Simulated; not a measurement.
Reaction (ligand exchange at a B–O bond): `CBOC=[Se]` + `[SH][GeH3]` → `CB[S][GeH3]` + `OC=[Se]`

Gas-phase electronic energies from the program, PBE0-D4/def2-TZVP geometries. CCSD(T)/CBS is the MP2 limit (def2-TZVPP, def2-QZVPP) plus CCSD(T) − MP2 in def2-TZVPP, frozen cores. Functionals use def2-TZVPP. B3LYP here is the variant with VWN-RPA as its local correlation; programs differ in this. For Ge, Se outer-core shells are correlated without core-valence functions, which leaves a few kJ/mol of doubt a bond. Scalar relativity is left out up to krypton. One conformer a species, not always the lowest.

| level | ΔE (kcal/mol) |
| --- | --- |
| B3LYP-D4 | 7.7 |
| ωB97X-V | 7.3 |
| PBE | 4.2 |
| PBE0 | 5.1 |
| MP2/def2-TZVPP | 6.4 |
| SCS-MP2/def2-TZVPP | 7.3 |
| HF/CBS(def2) | 10.9 |
| CCSD/CBS(def2) | 7.9 |

Question: What does CCSD(T)/CBS give? (Estimate.)

Answer: The calculation gave: +7.3 kcal/mol. The listed levels differ from it by 0.4, 0.0, -3.1, -2.2, -0.9, 0.0, 3.6, 0.6 kcal/mol.

Largest T1 diagnostic among the species: 0.017.

From PBE to PBE0 (25 % exact exchange), in def2-TZVPP and without D4, ΔE moves by +0.9 kcal/mol. In def2-TZVPP, CCSD(T) changes the Hartree–Fock value by −3.2 kcal/mol (the triples alone add −0.6 kcal/mol) and MP2 changes it by −4.2 kcal/mol.

CCSD(T)/CBS has its own doubt, a few kJ/mol and more with outer-core shells, so smaller differences from it don't rank the levels.

Wall times of runs on species here (5 to 11 atoms): PBE0-D4/def2-TZVPP single point (4 runs), 1.6 to 3.2 s each; wB97X-V/def2-TZVPP single point (4 runs), 4.1 to 8 s each; PBE0-D4/def2-TZVP relaxation (4 runs), 8.5 to 34 s each; CCSD(T)/def2-TZVPP single point (4 runs), 13 s to 2.2 min each. They ran on 2 to 4 threads of various Arm Neoverse and Intel Xeon processors (where recorded). Some hosts were shared, and the program was a development build.
